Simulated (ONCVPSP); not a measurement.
## Which change was made? (Cm, ONCV)

```
Element                 : Cm
Generator               : ONCVPSP 4.0.1
Type                    : optimised norm-conserving Vanderbilt (ONCV)
Functional              : PBE
Relativity              : scalar-relativistic
Frozen core             : [Xe] 4f14 5d10
Valence charge          : 18
Reference configuration : 5f7 6s2 6p6 6d1 7s1.75 (charge +0.25)
Partial waves           : 6s+7s: rc 2.25 bohr, ncon 4, nbas 8, qcut 6.3 1/bohr, 2 projectors; 6p: rc 2.50 bohr, ncon 4, nbas 8, qcut 7 1/bohr, 2 projectors, debl 3.3 Ha; 6d: rc 3.10 bohr, ncon 3, nbas 7, qcut 5 1/bohr, 2 projectors, debl 0.9 Ha; 5f: rc 1.15 bohr, ncon 3, nbas 6, qcut 9.6 1/bohr, 1 projector
Local potential         : polynomial inside 1.00 bohr (lpopt 5, dvloc0 6 Ha)
Core correction         : Teter function, fcfact 1.75, rcfact 1.15
```

Cutoffs, loose and tight: the cutoffs (Ha) at which the residual kinetic energy of the hardest occupied pseudo-wave falls to 1 and 0.1 mHa per electron. They do not see the model core or the augmentation charge, which bear on the density cutoff. Test errors are all-electron minus pseudo excitation energies from the reference, over the configurations 5f7 6s2 6p6 6d1 7s2; 5f7 6s2 6p6 6d1 7s1; 5f7 6s2 6p6 6d1 7s0; 5f6 6s2 6p6 6d2 7s1; variants that change the core or the reference have their own tests. The largest error is taken over the tests solved by every variant that gives reliable tests at all, those not shown here included: 5f7 6s2 6p6 6d1 7s0; 5f7 6s2 6p6 6d1 7s1; 5f7 6s2 6p6 6d1 7s2.

The base gives: outcome: generated; cutoff, loose: 112 Ha; cutoff, tight: 181 Ha; bound ghosts: s, p; GHOST(+) flags above zero: d; largest test error (meV): -11.

(1) After one change the result is: outcome: failed: ERROR pspot: first pseudo wave function has node, program will stop. Which change was it?
A. s: qcut 6.8; p: qcut 7.5; d: qcut 5.4; f: qcut 10.3
B. s: qcut 8.7; p: qcut 9.6; d: qcut 6.9; f: qcut 13.2
C. s: qcut 7.5; p: qcut 8.3; d: qcut 5.9; f: qcut 11.4
D. s: qcut 4.1; p: qcut 4.5; d: qcut 3.2; f: qcut 6.2
E. s: qcut 9.2; p: qcut 10.3; d: qcut 7.3; f: qcut 14.1

Answers

(1) E. The others give: s: qcut 7.5; p: qcut 8.3; d: qcut 5.9; f: qcut 11.4 → outcome: generated; cutoff, loose: 59 Ha; cutoff, tight: 88 Ha; bound ghosts: s, p; GHOST(+) flags above zero: d; largest test error (meV): -10 | s: qcut 6.8; p: qcut 7.5; d: qcut 5.4; f: qcut 10.3 → outcome: generated; cutoff, loose: 73 Ha; cutoff, tight: 157 Ha; bound ghosts: s, p; GHOST(+) flags above zero: d; largest test error (meV): -11 | s: qcut 4.1; p: qcut 4.5; d: qcut 3.2; f: qcut 6.2 → outcome: generated; bound ghosts: s, d, p; GHOST(+) flags above zero: none; largest test error (meV): -17 | s: qcut 8.7; p: qcut 9.6; d: qcut 6.9; f: qcut 13.2 → outcome: failed: oncvpsp: lschvkbb ERROR 2 0 100.

Time and hardware: 6 timed runs behind this (2 unconverged or failed) lasted 0.22 to 4.9 s of wall time each (median 4.7 s), on one thread (processor not recorded).
